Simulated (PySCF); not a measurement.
Here is a job for PySCF.
```python
from pyscf import gto, scf, solvent

mol = gto.M(
    atom='''
Ge   -0.00010000    0.00050000    0.00380000
H    -0.61730000   -0.84450000   -1.04740000
H     0.54370000   -0.86430000    1.07870000
H    -1.02370000    0.91470000    0.56500000
H     1.09740000    0.79370000   -0.60010000
''',
    basis='6-31g*',
    spin=2,
    verbose=3,
)

mf = scf.UHF(mol)
mf = mf.PCM()
mf.with_solvent.method = 'COSMO'
mf.with_solvent.eps = 46.826
mf.kernel()
```

Problem. Give the dipole moment at the level HF/6-31G*, COSMO(dimethylsulfoxide) in PySCF.

Solution. 3.91 D

Problem. Estimate the HOMO energy that HF/6-31G*, COSMO(dimethylsulfoxide) returns for this input.

Solution. -2.62 eV

Problem. What total energy does HF/6-31G*, COSMO(dimethylsulfoxide) give?

Solution. -2077.032224 Ha

Problem. What is the computed number of basis functions (HF/6-31G*, COSMO(dimethylsulfoxide))?

Solution. 40

These values belong to a triplet (`spin=2`), an excited state of GeH4, whose ground state is a closed-shell singlet. The HOMO is the highest occupied spin-up level. The SCF solution isn't shown to be the lowest triplet.
